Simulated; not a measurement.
Reaction (ligand exchange at a B–C bond): `CCB(CC)CC` + H–F → `CCB(F)CC` + `CC`

Gas-phase electronic energies from the program, PBE0-D4/def2-TZVP geometries. CCSD(T)/CBS is the MP2 limit (def2-TZVPP, def2-QZVPP) plus CCSD(T) − MP2 in def2-TZVPP, frozen cores. This one scheme is used for every species. DFT in def2-TZVPP. B3LYP here is the variant with VWN-RPA as its local correlation; programs differ in this. Each species was taken in one conformer, which may not be the lowest.

`CCB(CC)CC`:

Cartesian coordinates in Å:
```
C 2.469 0.207 -0.473
C 1.185 -0.510 -0.863
B -0.141 -0.164 -0.095
C -1.383 -1.115 -0.261
C -1.404 -2.080 0.935
C -0.276 1.128 0.790
C -0.638 2.294 -0.146
H 2.361 1.293 -0.548
H 3.310 -0.081 -1.109
H 2.750 -0.016 0.560
H 0.946 -0.308 -1.921
H 1.328 -1.600 -0.848
H -1.344 -1.698 -1.187
H -2.322 -0.549 -0.268
H -2.256 -2.762 0.883
H -1.473 -1.541 1.884
H -0.499 -2.692 0.972
H -1.064 1.026 1.544
H 0.651 1.376 1.317
H -1.571 2.102 -0.683
H 0.140 2.466 -0.895
H -0.768 3.225 0.411
```

H–F:

Cartesian coordinates in Å:
```
F 0.356 -0.287 0.050
H -0.356 0.287 -0.050
```

`CCB(F)CC`:

```xyz
16

C    -1.494   -1.395   -1.680
C    -0.785   -0.119   -1.243
B     0.055   -0.202    0.077
F     0.385   -1.414    0.537
C     0.531    1.049    0.891
C     1.652    0.819    1.897
H    -2.243   -1.704   -0.946
H    -0.789   -2.223   -1.784
H    -2.005   -1.269   -2.637
H    -1.488    0.720   -1.172
H    -0.074    0.200   -2.021
H     0.782    1.859    0.196
H    -0.368    1.418    1.409
H     1.388    0.036    2.611
H     2.572    0.501    1.400
H     1.881    1.724    2.464
```

`CC`:

Cartesian coordinates in Å:
```
C -0.387 -0.511 -0.407
C 0.387 0.511 0.407
H -1.132 -0.030 -1.046
H 0.276 -1.090 -1.055
H -0.915 -1.218 0.237
H 1.132 0.030 1.046
H -0.276 1.090 1.055
H 0.915 1.217 -0.237
```

(1) Is it downhill or uphill in electronic energy at CCSD(T)/CBS, and by how much? (An estimate is asked.)

(2) What do these levels give: PBE-D4, BLYP-D4, r2SCAN-D4, B97M-V, PBE0-D4, B3LYP-D4, r2SCANh-D4, ωB97X-V, ωB97M-V, PBE-QIDH, MP2/def2-SVP, CCSD(T)/def2-SVP? (Estimate.)

Largest T1 diagnostic among the species: 0.011.

Results:

(1) The program gave: Downhill: ΔE = -154.0 kJ/mol.

(2) Computed: PBE-D4 -157.6, BLYP-D4 -164.6, r2SCAN-D4 -168.2, B97M-V -173.2, PBE0-D4 -157.8, B3LYP-D4 -166.3, r2SCANh-D4 -167.3, ωB97X-V -165.7, ωB97M-V -164.5, PBE-QIDH -161.5, MP2/def2-SVP -178.4, CCSD(T)/def2-SVP -182.2 kJ/mol.

At CCSD(T), def2-SVP lies −28.2 kJ/mol from the extrapolated value and def2-TZVPP −4.2 kJ/mol. In def2-TZVPP, CCSD(T) changes the Hartree–Fock value by +35.5 kJ/mol (the triples alone add +4.2 kJ/mol) and MP2 changes it by +41.6 kJ/mol. Leaving LDA and LC-ωPBE aside and taking each functional with its dispersion term where it has one, the values, not all of them listed here, spread over 24.8 kJ/mol, from B2PLYP to revPBE-D4. LDA lies +8.2 kJ/mol from PBE without D4.

Wall times of runs on species here (2 to 22 atoms): revPBE-D4/def2-TZVPP single point (4 runs), 0.15 to 5.5 s each on 2 to 4 threads, plus one NVIDIA H100 GPU for one of the runs; PBE0-D4/def2-TZVPP single point (4 runs), 0.15 to 4.8 s each on 2 to 4 threads, plus one NVIDIA H100 GPU for one of the runs; r2SCANh-D4/def2-TZVPP single point (4 runs), 0.45 to 7.5 s each on 2 to 4 threads, plus one NVIDIA H100 GPU for one of the runs; LC-wPBE/def2-TZVPP single point (2 runs), 3.3 to 6.5 s each on 2 to 4 threads, plus one NVIDIA H100 GPU for one of the runs; CCSD(T)/def2-TZVPP single point (4 runs), 0.25 s to 5.1 min each on 2 to 4 threads, plus one NVIDIA H100 GPU for one of the runs; CCSD(T)/def2-QZVPP single point (2 runs), 0.75 s to 4.8 min each on 2 threads. They ran on AMD EPYC 7R13 or Intel Xeon 6975P-C (where recorded). Some hosts and some GPUs were shared, and the program was a development build.
